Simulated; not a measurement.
`[CH3][Al]([OH])[Br]`. Charge 0, multiplicity 1.

Cartesian coordinates in Å:
```
C -0.432 -0.865 0.880
Al 0.327 0.289 -0.468
O -0.287 1.841 -0.726
Br 2.066 -0.387 -1.754
H 0.324 -1.152 1.616
H -1.256 -0.376 1.403
H -0.806 -1.790 0.432
H 0.064 2.439 -1.384
```

Q: What are the harmonic wavenumbers in cm⁻¹ at PBE0-D4/def2-TZVP (finite differences of forces, unscaled)? (Estimate.)

A: the program gave: 48, 138, 181, 202, 369, 393, 631, 654, 673, 722, 890, 1223, 1441, 1441, 3049, 3127, 3145, 3957.

Q: Is this a minimum?

A: Yes, all 18 modes are real.

Q: Give the ideal-gas thermochemistry at 298.15 K and 1 bar (rigid rotor, harmonic oscillator; point group Cs, symmetry number 1).

A: Zero-point energy 133.3 kJ/mol; H(298) − E = 153.4 kJ/mol; entropy 351.4 J/(mol·K), of which translation 170.4, rotation 114.9, vibration 66.2; G(298) − E = 48.7 kJ/mol. Modes under 100 cm⁻¹ are hindered rotations or soft bends, so the harmonic entropy is rough.

Q: And at 400, 500, 600, 800 and 1000 K?

A: 
```json
{"T (K)": "400", "H − E (kJ/mol)": "163.9", "S (J/mol/K)": "381.6", "G − E (kJ/mol)": "11.3"}
{"T (K)": "500", "H − E (kJ/mol)": "175.4", "S (J/mol/K)": "407.1", "G − E (kJ/mol)": "-28.2"}
{"T (K)": "600", "H − E (kJ/mol)": "187.6", "S (J/mol/K)": "429.4", "G − E (kJ/mol)": "-70.0"}
{"T (K)": "800", "H − E (kJ/mol)": "214.0", "S (J/mol/K)": "467.3", "G − E (kJ/mol)": "-159.8"}
{"T (K)": "1000", "H − E (kJ/mol)": "242.3", "S (J/mol/K)": "498.9", "G − E (kJ/mol)": "-256.5"}
```

Q: Rotational constants (cm⁻¹)?

A: 0.1926, 0.06189, 0.04725.

Wall times of runs on this molecule (8 atoms): PBE0-D4/def2-TZVP relaxation, 42 s; PBE0-D4/def2-TZVP vibrational analysis, 80 s. They ran on 4 threads of Arm Neoverse V2. The hosts were shared, and the program was a development build.
